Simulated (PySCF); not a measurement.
Isomers of C5H14OSi2, mass 146.058 u with the commonest isotopes. The calculation used PBE0/pcSseg-1 in PySCF (dipole) on a GFN2-xTB geometry, gas phase. One conformer each, none proved a minimum here; rigid rotors.

**Question.** Order these by radius of gyration √(Σ m r²/M), largest first.
A. `[CH3:1][SiH2:2][CH2:3][CH2:4][C:5](=[O:6])[CH2:7][SiH3:8]` with C1–Si2–C3–C4 -145°, Si2–C3–C4–C5 -46°, C3–C4–C5–O6 22°, C4–C5–C7–Si8 172°
B. `[SiH3:1][SiH2:2][O:3][CH:4]1[CH2:5][CH2:6][CH2:7][CH2:8]1` with Si1–Si2–O3–C4 -178°, Si2–O3–C4–C5 169°, O3–C4–C5–C6 113°, C4–C5–C6–C7 30°, C5–C6–C7–C8 -41°, C6–C7–C8–C4 37°
C. `[CH3:1][O:2][CH2:3][SiH2:4][SiH2:5][CH:6]1[CH2:7][CH2:8]1` with C1–O2–C3–Si4 179°, O2–C3–Si4–Si5 42°, C3–Si4–Si5–C6 55°, Si4–Si5–C6–C7 -152°
D. `[CH3:1][CH:2]([CH3:3])/[C:4]([SiH3:5])=[CH:6]/[O:7][SiH3:8]` with C1–C2–C4–Si5 61°, C4–C6–O7–Si8 177°
E. `[SiH3:1][CH2:2][SiH:3]1[CH2:4][CH2:5][O:6][CH2:7][CH2:8]1` with Si1–C2–Si3–C4 178°, C2–Si3–C4–C5 162°, Si3–C4–C5–O6 -57°, C4–C5–O6–C7 73°, C5–O6–C7–C8 -73°

**Answer.** A (2.568 Å), B (2.516 Å), D (2.471 Å), E (2.414 Å), C (2.297 Å).

**Question.** Order these by rotational constant A, smallest first.
A. `[SiH3:1][SiH2:2][O:3][CH:4]1[CH2:5][CH2:6][CH2:7][CH2:8]1` with Si1–Si2–O3–C4 -178°, Si2–O3–C4–C5 169°, O3–C4–C5–C6 113°, C4–C5–C6–C7 30°, C5–C6–C7–C8 -41°, C6–C7–C8–C4 37°
B. `[SiH3:1][CH2:2][SiH:3]1[CH2:4][CH2:5][O:6][CH2:7][CH2:8]1` with Si1–C2–Si3–C4 178°, C2–Si3–C4–C5 162°, Si3–C4–C5–O6 -57°, C4–C5–O6–C7 73°, C5–O6–C7–C8 -73°
C. `[CH3:1][CH:2]([CH3:3])/[C:4]([SiH3:5])=[CH:6]/[O:7][SiH3:8]` with C1–C2–C4–Si5 61°, C4–C6–O7–Si8 177°
D. `[CH3:1][SiH2:2][CH2:3][C:4](=[O:5])[CH2:6][CH2:7][SiH3:8]` with C1–Si2–C3–C4 64°, Si2–C3–C4–O5 -84°, C3–C4–C6–C7 -165°, C4–C6–C7–Si8 66°
E. `[CH3:1][O:2][CH2:3][SiH2:4][SiH2:5][CH:6]1[CH2:7][CH2:8]1` with C1–O2–C3–Si4 179°, O2–C3–Si4–Si5 42°, C3–Si4–Si5–C6 55°, Si4–Si5–C6–C7 -152°
F. `[CH3:1][SiH2:2][CH2:3][CH2:4][C:5](=[O:6])[CH2:7][SiH3:8]` with C1–Si2–C3–C4 -145°, Si2–C3–C4–C5 -46°, C3–C4–C5–O6 22°, C4–C5–C7–Si8 172°

**Answer.** E (1637 MHz), D (1950 MHz), C (2413 MHz), B (3191 MHz), A (3415 MHz), F (3567 MHz).

**Question.** Order these by dipole moment, smallest first.
A. `[CH3:1][CH2:2][CH2:3][Si:4]1([O:5][SiH3:6])[CH2:7][CH2:8]1` with C1–C2–C3–Si4 180°, C2–C3–Si4–O5 179°, C3–Si4–O5–Si6 -174°
B. `[SiH3:1][CH2:2][SiH:3]1[CH2:4][CH2:5][O:6][CH2:7][CH2:8]1` with Si1–C2–Si3–C4 178°, C2–Si3–C4–C5 162°, Si3–C4–C5–O6 -57°, C4–C5–O6–C7 73°, C5–O6–C7–C8 -73°
C. `[CH3:1][SiH2:2][CH2:3][C:4](=[O:5])[CH2:6][CH2:7][SiH3:8]` with C1–Si2–C3–C4 64°, Si2–C3–C4–O5 -84°, C3–C4–C6–C7 -165°, C4–C6–C7–Si8 66°
D. `[CH3:1][O:2][CH2:3][SiH2:4][SiH2:5][CH:6]1[CH2:7][CH2:8]1` with C1–O2–C3–Si4 179°, O2–C3–Si4–Si5 42°, C3–Si4–Si5–C6 55°, Si4–Si5–C6–C7 -152°
E. `[CH3:1][CH:2]([CH3:3])/[C:4]([SiH3:5])=[CH:6]/[O:7][SiH3:8]` with C1–C2–C4–Si5 61°, C4–C6–O7–Si8 177°
F. `[CH3:1][SiH2:2][CH2:3][CH2:4][C:5](=[O:6])[CH2:7][SiH3:8]` with C1–Si2–C3–C4 -145°, Si2–C3–C4–C5 -46°, C3–C4–C5–O6 22°, C4–C5–C7–Si8 172°
G. `[SiH3:1][SiH2:2][O:3][CH:4]1[CH2:5][CH2:6][CH2:7][CH2:8]1` with Si1–Si2–O3–C4 -178°, Si2–O3–C4–C5 169°, O3–C4–C5–C6 113°, C4–C5–C6–C7 30°, C5–C6–C7–C8 -41°, C6–C7–C8–C4 37°

**Answer.** A (0.46 D), B (0.90 D), G (1.45 D), E (1.79 D), D (1.93 D), C (2.34 D), F (3.27 D).

| SMILES | point group | Ia (u·Å²) | Ib (u·Å²) | Ic (u·Å²) | κ | μa (D) | μb (D) | μc (D) |
| --- | --- | --- | --- | --- | --- | --- | --- | --- |
| C[SiH2]CCC(=O)C[SiH3] | C1 | 141.67 | 839.84 | 944.98 | -0.96 | 1.01 | 3.10 | 0.28 |
| COC[SiH2][SiH2]C1CC1 | C1 | 308.76 | 511.26 | 721.82 | -0.38 | 0.60 | 1.44 | 1.14 |
| CC(C)/C([SiH3])=C/O[SiH3] | near Cs | 209.47 | 741.82 | 832.11 | -0.92 | 0.73 | 1.63 | 0.01 |
| [SiH3][SiH2]OC1CCCC1 | C1 | 148.00 | 821.42 | 879.64 | -0.97 | 1.33 | 0.53 | 0.23 |
| CCC[Si]1(O[SiH3])CC1 | – | 207.24 | 734.98 | 885.37 | -0.87 | 0.29 | 0.35 | 0.04 |
| C[SiH2]CC(=O)CC[SiH3] | C1 | 259.13 | 609.73 | 702.46 | -0.82 | 0.93 | 1.14 | 1.82 |
| [SiH3]C[SiH]1CCOCC1 | C1 | 158.39 | 718.36 | 825.25 | -0.93 | 0.60 | 0.61 | 0.26 |

Timing: 7 timed runs behind this (PBE0/pcSseg-1 NMR shielding; inputs of 22 atoms) took 58 s to 2.4 min of wall time each (median 84 s), on one thread of various Arm Neoverse and Intel Xeon processors (where recorded). Some hosts were shared with other jobs, which can slow a run.
